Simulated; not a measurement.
Start from `C#[C][Ti]([Cl])([Cl])[Cl]` and change one atom or group to get `C[S][Ti]([Cl])([Cl])[Cl]`.

PBE0-D4/def2-TZVP geometries, multiplicity 1. Each molecule was computed in one conformer, which needn't be the lowest.

Scalar relativity is left out up to krypton.

```json
{"property": "HOMO energy (B3LYP/def2-TZVPP) / eV", "`C#[C][Ti]([Cl])([Cl])[Cl]`": "-8.54"}
{"property": "LUMO energy (PBE/def2-TZVPP) / eV", "`C#[C][Ti]([Cl])([Cl])[Cl]`": "-4.44"}
{"property": "LUMO energy (B3LYP/def2-TZVPP) / eV", "`C#[C][Ti]([Cl])([Cl])[Cl]`": "-3.84"}
{"property": "size of the dipole moment (B3LYP/def2-TZVPP) / D", "`C#[C][Ti]([Cl])([Cl])[Cl]`": "1.59"}
{"property": "HOMO energy (ωB97M-V/def2-TZVPP) / eV", "`C#[C][Ti]([Cl])([Cl])[Cl]`": "-10.98"}
{"property": "size of the dipole moment (PBE/def2-TZVPP) / D", "`C#[C][Ti]([Cl])([Cl])[Cl]`": "1.56"}
```

Give the same properties after the change, and the shifts. (Estimate.)

Computed: 
```tsv
property	`C[S][Ti]([Cl])([Cl])[Cl]`	shift
HOMO energy (B3LYP/def2-TZVPP) / eV	-7.61	0.93
LUMO energy (PBE/def2-TZVPP) / eV	-4.31	0.13
LUMO energy (B3LYP/def2-TZVPP) / eV	-3.64	0.20
size of the dipole moment (B3LYP/def2-TZVPP) / D	2.19	0.60
HOMO energy (ωB97M-V/def2-TZVPP) / eV	-9.95	1.03
size of the dipole moment (PBE/def2-TZVPP) / D	2.15	0.59
```

With PBE0 the HOMO rises by 0.96 eV and the LUMO rises by 0.20 eV, so the gap narrows by about 0.76 eV. PBE moves the HOMO by 0.93 eV and ωB97M-V by 1.03 eV. The zero-point energy changes by 54.1 kJ/mol with +6 modes. Dipoles are sizes alone; their direction can turn.

B3LYP here is the variant with VWN-RPA as its local correlation; programs differ in this.

Wall-clock times of runs on species here (7 to 9 atoms): PBE0-D4/def2-TZVPP single point (2 runs), 4.6 to 6.5 s each; B97M-V/def2-TZVPP single point (2 runs), 11 to 17 s each; wB97M-V/def2-TZVPP single point (2 runs), 16 to 22 s each; PBE0-D4/def2-TZVP relaxation (2 runs), 28 to 39 s each; PBE0-D4/def2-TZVP vibrational analysis (2 runs), 2.2 to 3.7 min each. They ran on 4 to 8 threads of Arm Neoverse V1 or Arm Neoverse V2. The hosts were shared with other jobs. The program was a development build.
